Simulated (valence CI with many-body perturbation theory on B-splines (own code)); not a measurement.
The numbers below are computed, except where a source is named.
# Rn XV: input, log and results

Method: relativistic CI+MBPT: four valence electrons over a frozen Dirac-Fock core [Xe] 4f14, radial functions for each j: 6 s, 6 p, 5 d, 5 f, 1 g, with the one-electron correlation potential Σ1 (screened to all orders), the two-electron term Σ2, the three-electron term Σ3, Breit, model QED; selected single and double excitations, second order for the rest, scaled by the run's own slope (own B-spline code, finite nucleus).

Command, and the settings that its task file holds:

```sh
python run_cv.py task.json out
```

```
atom Rn  Z=86  mass_number=222  rms_radius_fm=5.6915
core [Xe] 4f14
valence 5d4
avg = 1
basis = S
breit = 1
cap = 10000
capref = 1200
cscale = 1
de = 0.0
dress = 0
eps = 2e-08
extrap = 1
h = 0.27
hh = 1
l2 = 3
lcore = 6
maxit = 60
n2 = 5
natural = 1
nlev = 21
nno = [3, 3, 3, 3, 1]
nroot = 26
nsp = [3, 3, 2, 2, 0]
pt2 = 1
qed = 1
rpa = 1
s1 = -1
s2 = 1
s3 = 1
screen = 1
tol = 2e-05
whole = 1
```

It took 39 s on 1 thread of AMD EPYC 9R45 96-Core Processor (Zen 5), on a shared host.

Log. The first blocks belong to the next ion, which gives the ionisation energy. Fields: 2J, parity (1 odd), roots, reference size, generating configurations, candidates as configurations/state functions, variational space P, stored matrix elements, Davidson steps; e2 is the range of second-order energies in hartree. The first line gives the box (bohr), its intervals, the orbitals and the steps of their self-consistent field. Window is the range of levels sought, series limit the energy at which the first omitted orbital would enter, core excitation an estimate of the first excitation out of the core, left out the lowest levels not solved, and shifts from estimates the range by which levels moved from their first estimate, all in cm⁻¹.

```
rmax 12.0 intervals 62 orbitals 40 references ['5d4', '5d3 6s', '5d3 6p', '5d3 5f'] scf 6 t 1.2
2J=3 par=0 roots 2 ref 28 generators 4 cand 794/1921 P 418/999 nnz 0 it 0
2J=3 par=0 roots 2 ref 28 generators 10 cand 1702/4076 P 735/1785 nnz 0 it 5
   second order: generators 22 cand 2914/6543 e2 -0.00001 -0.00001
reference levels 556, estimated 32, window 137922 1/cm; series limit 1304466, core excitation 610261
2J=0 par=0 roots 3 ref 17 generators 7 cand 2694/6243 P 1110/2096 nnz 0 it 4
2J=0 par=0 roots 3 ref 17 generators 15 cand 4957/11274 P 1484/3088 nnz 1.2e+06 it 4
   second order: generators 35 cand 9365/21733 e2 -0.00004 -0.00001
2J=2 par=0 roots 4 ref 36 generators 7 cand 3158/18964 P 728/3540 nnz 2.9e+06 it 4
2J=2 par=0 roots 4 ref 36 generators 14 cand 5511/34122 P 1283/6760 nnz 7.3e+06 it 5
   second order: generators 39 cand 10136/64990 e2 -0.00005 -0.00002
2J=4 par=0 roots 6 ref 51 generators 7 cand 2973/27055 P 543/3563 nnz 3e+06 it 5
2J=4 par=0 roots 6 ref 51 generators 15 cand 4530/40432 P 1393/9886 nnz 1.5e+07 it 9
   second order: generators 42 cand 9784/89110 e2 -0.00005 -0.00002
2J=8 par=0 roots 6 ref 42 generators 7 cand 3315/32425 P 505/3551 nnz 3.1e+06 it 5
2J=8 par=0 roots 6 ref 42 generators 17 cand 5820/63328 P 1297/9741 nnz 1.6e+07 it 8
   second order: generators 42 cand 10352/110666 e2 -0.00007 -0.00002
2J=6 par=0 roots 5 ref 49 generators 6 cand 2984/31016 P 465/3552 nnz 3.2e+06 it 4
2J=6 par=0 roots 5 ref 49 generators 14 cand 4564/47490 P 1199/9538 nnz 1.6e+07 it 5
   second order: generators 37 cand 9611/104059 e2 -0.00006 -0.00003
2J=10 par=0 roots 2 ref 25 generators 3 cand 2470/22987 P 525/3521 nnz 3.2e+06 it 4
2J=10 par=0 roots 2 ref 25 generators 10 cand 4384/41776 P 919/6134 nnz 7.8e+06 it 5
   second order: generators 26 cand 8553/82548 e2 -0.00004 -0.00004
2J=12 par=0 roots 2 ref 14 generators 2 cand 414/1486 P 743/3321 nnz 2.9e+06 it 3
2J=12 par=0 roots 2 ref 14 generators 10 cand 3946/32547 P 943/4773 nnz 4.5e+06 it 5
   second order: generators 22 cand 7760/64674 e2 -0.00004 -0.00004
left out: unestimated 204858, estimated 169625, shifts from estimates -51 to 8
operators 4.3
```

The Davidson iterations converged. The settings are bad on purpose, so the numbers may not be properties of the ion.

No measured levels were compared; by estimate terms of the open shell hold to 2 to 4 % of their energy, and close levels can change places. Only levels of the ground parity were solved; by the run's estimate the other parity begins above the list, which can be wrong where configurations are misplaced.

```yaml
Valence_energy: -48.08351 hartree
Ionisation_energy: "290.34 eV (NIST: 293 ± 3 eV (theoretical))"
Reference_configurations_for_the_orbitals: 5d4, 5d3 6s, 5d3 6p, 5d3 5f
Radial_orbitals: 40
Box_radius: 12.02 bohr
Largest_variational_space: 9886
Lowest_levels: (5d3/2^4) J=0 0.0, (5d3/2^3 5d5/2) J=1 30486, (5d3/2^3 5d5/2) J=2 46069, (5d3/2^3 5d5/2) J=4 49583, (5d3/2^3 5d5/2) J=3 52595, (5d3/2^2 5d5/2^2) J=0 76152, (5d3/2^2 5d5/2^2) J=4 [a] 79702, (5d3/2^2 5d5/2^2) J=2 [a] 81621, (5d3/2^2 5d5/2^2) J=3 [a] 82710, (5d3/2^2 5d5/2^2) J=5 89628, (5d3/2^2 5d5/2^2) J=1 92847, (5d3/2^2 5d5/2^2) J=6 94820, (5d3/2^2 5d5/2^2) J=4 [b] 100640, (5d3/2^2 5d5/2^2) J=3 [b] 101180 cm⁻¹
```

Levels are named by their leading jj configuration (3d3/2^4 stands for four electrons in 3d with j = 3/2), which in mixed levels can hold well under half, so a name can repeat and another be missing. Letters in brackets count levels of one name in rising energy.
